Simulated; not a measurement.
Ideal-gas functions of `C/C(Br)=C\F` at 298.15 K and 1 bar, from a frequency run at PBE0-D4/def2-TZVP.

Molar mass 138.97 g/mol, point group Cs (symmetry number 1), electronic degeneracy 1, moments of inertia 68.068, 316.698, 381.632 u Å². Harmonic wavenumbers (cm⁻¹, unscaled): 176, 227, 260, 286, 387, 432, 741, 866, 987, 1060, 1109, 1176, 1348, 1411, 1466, 1473, 1755, 3055, 3120, 3151, 3241.

Use S(trans) = R[1.5 ln M + 2.5 ln T − 1.1517]; rotational temperatures θ = 24.2544 K / I; S(rot) = R[ln(√π/σ · √(T³/θAθBθC)) + 1.5]; for each mode x = 1.438777 ν̃/T, S = R[x/(eˣ − 1) − ln(1 − e⁻ˣ)] and H = RT x/(eˣ − 1); 1 cm⁻¹ = 0.0119627 kJ/mol; R = 8.31446 J/(mol·K).

Problem. By hand: the entropy, in J/(mol·K).

Solution. Translation 170.4. Rotation: θ = 0.3563, 0.0766, 0.0636 K, giving 114.7. Vibration, mode by mode: 9.92, 7.96, 6.95, 6.27, 4.23, 3.57, 1.09, 0.67, 0.41, 0.31, 0.25, 0.19, 0.09, 0.07, 0.06, 0.06, 0.02, 0.00, 0.00, 0.00, 0.00, in all 42.1. Electronic 0.0. Sum 327.2 J/(mol·K).

Problem. By hand: H − E and G − E in kJ/mol, counted from the electronic energy.

Solution. Zero-point energy ½ × 27727 × 0.0119627 = 165.8; thermal vibration 7.7; translation, rotation and pV give 4 RT = 9.9. H − E = 183.4 kJ/mol, and G − E = 183.4 − 298.15 × 327.2/1000 = 85.8 kJ/mol.

Vibration gives 13 % of the entropy.

Wall times of runs on this molecule (9 atoms): PBE0-D4/def2-TZVP relaxation, 24 s; PBE0-D4/def2-TZVP vibrational analysis, 2.5 min. They ran on 4 threads of Arm Neoverse V1 (where recorded). Some hosts were shared, and the program was a development build.
